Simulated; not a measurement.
Values are calculated unless marked as measured or tabulated.
Species: the uranium ion U3+. Configuration: [Rn] 5f3.

Level of theory: scalar-relativistic Kohn-Sham, BLYP, spin-polarised, spherical densities, point nucleus; open shells are filled with parallel spins first (spin-orbit coupling, left out, can overturn this in heavy ions) (a radial shooting solver on a logarithmic mesh with Libxc functionals).

Energy parts (Ry):
part                        energy
total                  -55958.0377
kinetic                 65905.5704
electron-nucleus      -141590.8534
Hartree                 20672.3096
exchange-correlation     -945.0642

Orbitals (lengths in bohr, moments of r in powers of bohr; r(90%) holds 90 % of the orbital's charge):
| orbital | occ. | eigenvalue (Ry) | <r^4> | <r> | r(90%) |
|---|---|---|---|---|---|
| 1s up | 1 | -8536.365 | 1.950e-07 | 0.01363 | 0.0253 |
| 1s down | 1 | -8536.365 | 1.950e-07 | 0.01363 | 0.0253 |
| 2s up | 1 | -1597.425 | 0.00002673 | 0.05726 | 0.0895 |
| 2s down | 1 | -1597.425 | 0.00002673 | 0.05726 | 0.0895 |
| 2p up | 3 | -1326.453 | 0.00002441 | 0.05340 | 0.0874 |
| 2p down | 3 | -1326.452 | 0.00002441 | 0.05340 | 0.0874 |
| 3s up | 1 | -404.5383 | 0.0009437 | 0.1478 | 0.217 |
| 3s down | 1 | -404.5189 | 0.0009437 | 0.1478 | 0.217 |
| 3p up | 3 | -329.3651 | 0.001128 | 0.1521 | 0.228 |
| 3p down | 3 | -329.3449 | 0.001128 | 0.1521 | 0.228 |
| 3d up | 5 | -264.3865 | 0.0008711 | 0.1383 | 0.214 |
| 3d down | 5 | -264.3708 | 0.0008710 | 0.1383 | 0.214 |
| 4s up | 1 | -104.2982 | 0.01910 | 0.3201 | 0.458 |
| 4s down | 1 | -104.2851 | 0.01910 | 0.3201 | 0.458 |
| 4p up | 3 | -79.75730 | 0.02659 | 0.3450 | 0.498 |
| 4p down | 3 | -79.74637 | 0.02659 | 0.3450 | 0.498 |
| 4d up | 5 | -55.13881 | 0.03348 | 0.3581 | 0.530 |
| 4d down | 5 | -55.12695 | 0.03346 | 0.3580 | 0.529 |
| 4f up | 7 | -29.04408 | 0.03878 | 0.3547 | 0.550 |
| 4f down | 7 | -29.02519 | 0.03870 | 0.3546 | 0.550 |
| 5s up | 1 | -24.47878 | 0.3466 | 0.6671 | 0.941 |
| 5s down | 1 | -24.41294 | 0.3447 | 0.6662 | 0.940 |
| 5p up | 3 | -16.90810 | 0.5747 | 0.7519 | 1.07 |
| 5p down | 3 | -16.81949 | 0.5708 | 0.7506 | 1.07 |
| 5d up | 5 | -8.96533 | 1.193 | 0.8844 | 1.29 |
| 5d down | 5 | -8.85258 | 1.185 | 0.8825 | 1.29 |
| 5f up | 3 | -1.92499 | 11.56 | 1.407 | 2.25 |
| 5f down | 0 | -1.80705 | 12.94 | 1.432 | 2.31 |
| 6s up | 1 | -5.21851 | 8.078 | 1.462 | 2.07 |
| 6s down | 1 | -5.09722 | 8.251 | 1.468 | 2.08 |
| 6p up | 3 | -3.37078 | 18.36 | 1.780 | 2.55 |
| 6p down | 3 | -3.27488 | 19.14 | 1.796 | 2.58 |

The highest occupied level is 5f up at -26.191 eV. The density falls to 0.001 e/bohr^3 at r = 3.61 bohr. Spin moment in Bohr magnetons: 3. Summed over all electrons, <r^2> = 52.16 bohr^2, which gives a Langevin (diamagnetic) susceptibility term of -41.3 x 10^-6 cm^3/mol.

Run time: the run behind this took 0.44 s of wall time on one thread (processor not recorded).
